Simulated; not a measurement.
Kinetic energies: the exact non-interacting value of the Kohn-Sham orbitals and orbital-free approximations, as 100 (|E| - |E exact|)/|E exact|, negative where the magnitude is too small. Species: Lr+ [Rn] 5f14 7s2; Am2+ [Rn] 5f7. Method: non-relativistic Kohn-Sham, exchange-only PBE, spin-polarised, spherical densities, point nucleus; computed with a radial shooting solver on a logarithmic mesh with Libxc functionals. Every spin shell is full or empty, so the densities are truly spherical. Functionals are evaluated on that one density, not self-consistently.

functional,Lr+,Am2+
exact (hartree),33556.1,27693.8
Thomas-Fermi,-4.24,-4.35
von Weizsacker,-67.50,-66.59
TF + vW,+28.26,+29.06
TF + vW/5,+2.26,+2.33
LC94,+0.04,+0.04
APBEK,+0.06,+0.06
revAPBEK,+0.18,+0.19
Perdew 92,-0.62,-0.63
Thakkar,-0.84,-0.81
Pearson,-0.76,-0.77
LKT,+14.48,+14.93
PG1,+11.26,+11.62
DePristo-Kress,-0.19,-0.19
Ernzerhof,-0.45,-0.45

Of two timed runs behind this, the shorter took 0.3 s of wall time and the longer 0.33 s, on one thread (processor not recorded).
